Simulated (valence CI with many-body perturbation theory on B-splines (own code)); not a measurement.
# Forbidden lines of Ac⁸³⁺

Method: relativistic CI+MBPT: four valence electrons over a frozen Dirac-Fock core [He], radial functions for each j: 11 s, 11 p, 10 d, 8 f, 5 g, 2 h, with the one-electron correlation potential Σ1, the two-electron term Σ2, the three-electron term Σ3, Breit, model QED; selected CI, second order for the rest, scaled by the run's own slope (own B-spline code, finite nucleus).

The last digits are not significant, and no measured levels were compared; by estimate large intervals hold to a few tenths of a per cent, small ones and those within an open d or f shell to about a per cent. Among the levels kept, up to 1000 cm⁻¹ of a level comes from second order outside the variational space, and about a tenth of that is noise between levels of different J, which matters for small intervals.

Lines 51 to 87 of 87 in falling wavelength, among levels below 1739.1 Ry, chosen from the decays that carry over 1 % of a level's rate. Wavelengths and rates use the calculated energies. Electric multipoles are in the length gauge, E1 and E2 with the static RPA response of the core. Weak lines are less certain than strong ones. Lines between different terms over intervals too small for the method are left out, as are lines whose strength nearly cancels. The highest levels of a list are the least certain.

Levels are named by their leading jj configuration (3d3/2^4 stands for four electrons in 3d with j = 3/2), which in mixed levels can hold well under half, so a name can repeat and another be missing. Letters in brackets count levels of one name in rising energy.

```csv
λ vac (Å),Upper,Lower,Type,A (s⁻¹),Branch %
0.7084,(2s^2 2p3/2 3p3/2) J=1,(2s^2 2p1/2 2p3/2) J=1,E2,5.83e+11,1.9
0.7075,(2s^2 2p3/2 3p3/2) J=2,(2s^2 2p1/2 2p3/2) J=2,E2,4.05e+12,13.2
0.7068,(2s^2 2p3/2 3p3/2) J=2,(2s^2 2p1/2 2p3/2) J=1,E2,1.76e+12,5.7
0.7060,(2s^2 2p3/2 3p3/2) J=0,(2s^2 2p1/2 2p3/2) J=2,E2,5.70e+12,14.9
0.6986,(2s 2p1/2 2p3/2 3d5/2) J=5,(2s 2p1/2^2 2p3/2) J=2,E3,6.96e+10,10.1
0.6965,(2s 2p1/2 2p3/2 3p3/2) J=4,(2s^2 2p1/2 2p3/2) J=2,M2,2.95e+11,2.0
0.6951,(2s^2 2p3/2 3d5/2) J=4,(2s^2 2p1/2 2p3/2) J=2,M2,6.62e+10,1.4
0.6929,(2p1/2^2 2p3/2 3d3/2) J=2,(2s 2p1/2^2 2p3/2) J=1,E2,1.19e+13,2.4
0.6927,(2s 2p1/2 2p3/2 3d3/2) J=3 [a],(2s^2 2p1/2 2p3/2) J=1,E2,1.71e+13,1.6
0.6925,(2p1/2^2 2p3/2 3d3/2) J=3,(2s 2p1/2^2 2p3/2) J=1,E2,1.88e+13,7.7
0.6921,(2s 2p1/2 2p3/2 3d3/2) J=4,(2s^2 2p1/2 2p3/2) J=2,E2,2.37e+13,17.3
0.6918,(2s 2p1/2^2 3d3/2) J=2,(2s^2 2p1/2^2) J=0,E2,2.51e+13,4.1
0.6885,(2s 2p1/2 2p3/2 3d3/2) J=2 [c],(2s^2 2p1/2 2p3/2) J=2,E2,6.82e+12,1.2
0.6885,(2p1/2^2 2p3/2 3d3/2) J=2,(2s 2p1/2^2 2p3/2) J=2,E2,2.41e+13,4.9
0.6884,(2s 2p1/2 2p3/2 3d3/2) J=3 [c],(2s^2 2p1/2 2p3/2) J=2,E2,1.09e+13,3.2
0.6882,(2p1/2^2 2p3/2 3d3/2) J=3,(2s 2p1/2^2 2p3/2) J=2,E2,1.67e+13,6.8
0.6879,(2p1/2^2 2p3/2 3d3/2) J=1,(2s 2p1/2^2 2p3/2) J=2,E2,3.28e+13,3.1
0.6879,(2s 2p1/2 2p3/2 3d3/2) J=2 [c],(2s^2 2p1/2 2p3/2) J=1,E2,1.03e+13,1.8
0.6877,(2s 2p1/2 2p3/2 3d3/2) J=3 [c],(2s^2 2p1/2 2p3/2) J=1,E2,3.94e+12,1.1
0.6876,(2p1/2^2 2p3/2 3d3/2) J=0,(2s 2p1/2^2 2p3/2) J=2,E2,3.61e+13,26.4
0.6874,(2s 2p1/2 2p3/2 3d3/2) J=1 [c],(2s^2 2p1/2 2p3/2) J=1,E2,1.93e+13,1.6
0.6849,(2s 2p1/2 2p3/2 3d5/2) J=4 [a],(2s^2 2p1/2 2p3/2) J=2,E2,1.74e+12,2.1
0.6820,(2s 2p1/2 2p3/2 3d5/2) J=1 [a],(2s^2 2p1/2 2p3/2) J=1,E2,4.27e+13,1.3
0.6817,(2s 2p1/2 2p3/2 3d5/2) J=2 [b],(2s^2 2p1/2 2p3/2) J=2,E2,4.10e+13,1.4
0.6816,(2s 2p1/2^2 3d5/2) J=2,(2s^2 2p1/2^2) J=0,E2,4.65e+13,1.4
0.6810,(2s 2p1/2 2p3/2 3d5/2) J=1 [b],(2s^2 2p1/2 2p3/2) J=2,E2,4.55e+13,1.4
0.6807,(2s 2p1/2 2p3/2 3d5/2) J=0,(2s^2 2p1/2 2p3/2) J=2,E2,4.67e+13,1.3
0.6793,(2p1/2^2 2p3/2 3d5/2) J=4,(2s 2p1/2^2 2p3/2) J=2,E2,3.73e+13,41.4
0.6789,(2s 2p1/2 2p3/2 3d5/2) J=4 [c],(2s^2 2p1/2 2p3/2) J=2,E2,2.59e+13,2.1
0.6785,(2s 2p1/2 2p3/2 3d5/2) J=3 [c],(2s^2 2p1/2 2p3/2) J=1,E2,2.41e+13,2.6
0.6512,(2s 2p1/2^2 4f7/2) J=3,(2s 2p1/2^2 2p3/2) J=1,E2,1.78e+13,2.5
0.6474,(2s 2p1/2^2 4f7/2) J=4,(2s 2p1/2^2 2p3/2) J=2,E2,1.90e+13,2.6
0.6467,(2s^2 2p1/2 4f7/2) J=4,(2s^2 2p1/2 2p3/2) J=2,E2,1.92e+13,2.7
0.6461,(2s^2 2p1/2 4f7/2) J=3,(2s^2 2p1/2 2p3/2) J=1,E2,1.65e+13,2.3
0.5543,(2s^2 2p1/2 4p3/2) J=2,(2s^2 2p1/2^2) J=0,E2,1.99e+12,1.6
0.5503,(2s^2 2p1/2 4f5/2) J=2,(2s^2 2p1/2^2) J=0,E2,1.89e+13,2.5
0.5441,(2s 2p1/2^2 4d3/2) J=2,(2s^2 2p1/2^2) J=0,E2,5.18e+12,1.0
```

The run behind this took 88 s (wall time) on one thread of Arm Neoverse V2. The host was shared with other jobs, which can slow a run.
